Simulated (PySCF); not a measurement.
## Cost against result

Saddle point of CH4BCl2F, singlet (BCl₂F ([F][B]([Cl])[Cl]) + CH₄ → CH₃BCl₂ ([CH3][B]([Cl])[Cl]) + HF; bonds formed: B1–C6, F2–H5; bonds broken: B1–F2, H5–C6), PBE0-D4/def2-TZVP structure:

```tsv
atom	x (Å)	y (Å)	z (Å)
B1	0.0607	0.6496	-0.5206
F2	1.4062	-0.0270	-1.0628
Cl3	-1.1323	0.6640	-1.8408
Cl4	0.4809	2.1944	0.2559
H5	0.8353	-0.5746	-0.2249
C6	-0.2662	-0.5864	0.6338
H7	-1.1799	-0.0892	0.9656
H8	0.3726	-0.6590	1.5180
H9	-0.5774	-1.5717	0.2759
```

Barriers are electronic and count from the start structure reached by relaxing down the imaginary mode.

Program: PySCF 2.14 with density fitting (its default auxiliary sets; JK sets also for MP2 and CCSD(T)). Basis: as named in each row. Cores are frozen in the correlated methods. B3LYP uses VWN-RPA correlation. Extrapolation: Hartree–Fock as exp(−7.88 √X), correlation as X^−2.97.

Times are rough, for one single point on 4 threads of a shared host (Intel Xeon).

The estimate by CCSD(T) at an estimated basis limit (MP2 extrapolated from triple and quadruple zeta, plus CCSD(T) − MP2 in triple zeta) is 248.1 kJ/mol.

| method | basis | time (s) | barrier (kJ/mol) | method less estimate |
| --- | --- | --- | --- | --- |
| HF | STO-3G | 2 | 373.4 | 125.3 |
| B3LYP-D4 | 6-31G | 9 | 236.6 | -11.5 |
| PBE-D4 | def2-SVP | 13 | 204.1 | -44.0 |
| PBE0-D4 | def2-SVP | 13 | 219.6 | -28.5 |
| MP2 | def2-QZVPP | 13 | 237.9 | -10.2 |
| SPW92 | def2-TZVPP | 19 | 169.7 | -78.4 |
| PBE0-D4 | def2-TZVPP | 26 | 229.9 | -18.2 |
| B3LYP-D4 | def2-TZVPP | 28 | 257.2 | 9.1 |
| BHLYP-D4 | def2-TZVPP | 28 | 277.0 | 28.9 |
| PBE-D4 | def2-TZVPP | 32 | 215.3 | -32.8 |
| r2SCAN-D4 | def2-TZVPP | 54 | 232.3 | -15.8 |
| CCSD(T) | def2-SVP | 130 | 264.1 | 16.0 |
| wB97M-V | def2-TZVPP | 410 | 242.0 | -6.1 |
| CCSD(T) | def2-TZVPP | 1200 | 253.9 | 5.8 |

All methods are single points on the PBE0-D4 structures.

T1 diagnostic: at most 0.011.

Labels in which every atom is bracketed show which atoms are joined, not bond orders.
